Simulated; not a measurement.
Reaction (redistribution): `CO[SiH2]OC` + `C[Se][GeH3]` → `CO[SiH2][Se]C` + `C[O][GeH3]`

Isolated molecules relaxed with PBE0-D4/def2-TZVP; ΔE leaves out vibrations. CCSD(T)/CBS adds triple-zeta CCSD(T) − MP2 to the extrapolated MP2 energy (def2 sets, frozen cores). Functionals use def2-TZVPP. B3LYP here is the variant with VWN-RPA as its local correlation; programs differ in this. For Ge, Se outer-core shells are correlated without core-valence functions, which leaves a few kJ/mol of doubt a bond. Scalar relativity is left out up to krypton. One conformer a species, not always the lowest.

`CO[SiH2]OC`:

```xyz
13

C     2.005   -0.740   -0.006
O     1.295    0.448    0.266
Si    0.042    0.979   -0.642
O    -1.276    0.011   -0.567
C    -2.044   -0.168    0.601
H     2.254   -0.827   -1.070
H     2.934   -0.725    0.567
H     1.427   -1.622    0.288
H    -0.269    2.320   -0.092
H     0.411    0.988   -2.078
H    -2.992   -0.631    0.322
H    -2.256    0.788    1.095
H    -1.532   -0.820    1.315
```

`C[Se][GeH3]`:

Cartesian coordinates in Å:
```
C 1.443 0.353 0.671
Se -0.165 -0.529 1.353
Ge -1.423 -0.363 -0.619
H 1.858 -0.206 -0.166
H 2.159 0.362 1.491
H 1.219 1.376 0.375
H -2.782 -1.013 -0.331
H -0.706 -1.097 -1.766
H -1.604 1.116 -1.007
```

`CO[SiH2][Se]C`:

```xyz
13

C    -0.589   -1.890    0.023
O    -1.482   -0.986   -0.586
Si   -1.105    0.581   -0.888
Se   -0.417    1.764    0.920
C     1.490    1.325    0.816
H    -1.062   -2.873    0.046
H    -0.362   -1.586    1.050
H     0.350   -1.969   -0.539
H     0.011    0.651   -1.872
H    -2.352    1.197   -1.388
H     2.013    2.068    1.415
H     1.828    1.387   -0.217
H     1.677    0.332    1.219
```

`C[O][GeH3]`:

Z-matrix (Å, degrees):
```
C
O 1 1.406
H 1 1.099 2 112.2
H 1 1.093 2 108.1 3 119.0
H 1 1.099 2 112.2 3 -122.0
Ge 2 1.779 1 117.8 3 61.0
H 6 1.542 2 108.9 1 -59.8
H 6 1.531 2 104.9 1 -180.0
H 6 1.542 2 108.9 1 59.9
```

| level | ΔE (kcal/mol) |
| --- | --- |
| PBE-D4 | 16.9 |
| PBE0-D4 | 18.1 |
| B3LYP-D4 | 19.0 |
| ωB97X-V | 18.2 |
| B2PLYP | 19.2 |
| r2SCAN | 18.5 |
| MP2/def2-TZVPP | 18.3 |
| CCSD(T)/def2-TZVPP | 18.5 |

(1) What does CCSD(T)/CBS give? (An estimate is asked.)

Largest T1 diagnostic among the species: 0.011.

Results:

(1) Computed: +18.5 kcal/mol. The listed levels differ from it by -1.6, -0.4, 0.5, -0.3, 0.7, 0.0, -0.2, 0.0 kcal/mol.

In def2-TZVPP, CCSD(T) changes the Hartree–Fock value by −3.1 kcal/mol (the triples alone add −0.7 kcal/mol) and MP2 changes it by −3.3 kcal/mol. From PBE to PBE0 (25 % exact exchange), in def2-TZVPP and without D4, ΔE moves by +1.2 kcal/mol.

CCSD(T)/CBS has its own doubt, a few kJ/mol and more with outer-core shells, so smaller differences from it don't rank the levels.

Wall times of runs on species here (9 to 13 atoms): PBE-D4/def2-TZVPP single point (4 runs), 1.5 to 3.3 s each on 2 to 4 threads, plus one NVIDIA H100 GPU for one of the runs; B3LYP-D4/def2-TZVPP single point (4 runs), 2.2 to 5.5 s each on 2 to 4 threads, plus one NVIDIA H100 GPU for one of the runs; PBE0-D4/def2-TZVP relaxation (4 runs), 9.5 to 65 s each on 2 to 4 threads, plus one NVIDIA H100 GPU for one of the runs; PBE0-D4/def2-TZVP vibrational analysis (3 runs), 64 s to 3.4 min each on 2 to 4 threads. They ran on various AMD EPYC, Arm Neoverse and Intel Xeon processors (where recorded). Some hosts and some GPUs were shared, so the times are rough. The program was a development build.
